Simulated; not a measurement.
All-electron atom: Bk LXIV in [Ar] 3d10 4s2 4p2 5s2 (not the ground configuration).

All-electron calculation, scalar-relativistic Kohn-Sham, exchange-only LDA, spin-polarised, spherical densities, finite nucleus; open shells are filled with parallel spins first (spin-orbit coupling, left out, can overturn this in heavy ions); Fermi nuclear charge, rms radius 5.82 fm (estimated from 0.836 A^(1/3) + 0.57 fm). Program: a radial shooting solver on a logarithmic mesh with Libxc functionals.

Energy parts (eV):
total: -776061.97
kinetic: 951419.54
electron-nucleus: -1842434.19
Hartree: 124172.77
exchange: -9220.10

Orbitals (lengths in bohr, moments of r in powers of bohr):
\begin{tabular}{lrrr}
orbital & occ. & eigenvalue (eV) & <r> \\ \hline
1s up & 1 & -135945.5 & 0.01261 \\
1s down & 1 & -135941.9 & 0.01261 \\
2s up & 1 & -29124.35 & 0.05279 \\
2s down & 1 & -29122.13 & 0.05279 \\
2p up & 3 & -24474.93 & 0.04989 \\
2p down & 3 & -24472.01 & 0.04989 \\
3s up & 1 & -10212.81 & 0.1345 \\
3s down & 1 & -10209.54 & 0.1344 \\
3p up & 3 & -8921.504 & 0.1389 \\
3p down & 3 & -8917.825 & 0.1389 \\
3d up & 5 & -7933.339 & 0.1260 \\
3d down & 5 & -7930.028 & 0.1259 \\
4s up & 1 & -4968.609 & 0.2660 \\
4s down & 1 & -4954.391 & 0.2660 \\
4p up & 2 & -4484.977 & 0.2793 \\
4p down & 0 & -4470.693 & 0.2794 \\
4d up & 0 & -4091.488 & 0.2754 \\
4d down & 0 & -4077.908 & 0.2754 \\
5s up & 1 & -2921.225 & 0.4460 \\
5s down & 1 & -2916.477 & 0.4467 \\
5p up & 0 & -2693.875 & 0.4681 \\
5p down & 0 & -2689.790 & 0.4688 \\
\end{tabular}

The highest occupied level is 5s down at -2916.5 eV. The configuration is held as typed, so some empty levels lie below it. The electron density at the nucleus is 1.056e+07 e/bohr^3 (large components only). Spin moment in Bohr magnetons: 2.

Run time: the calculation behind this took 0.2 s (wall time) on one thread (processor not recorded).
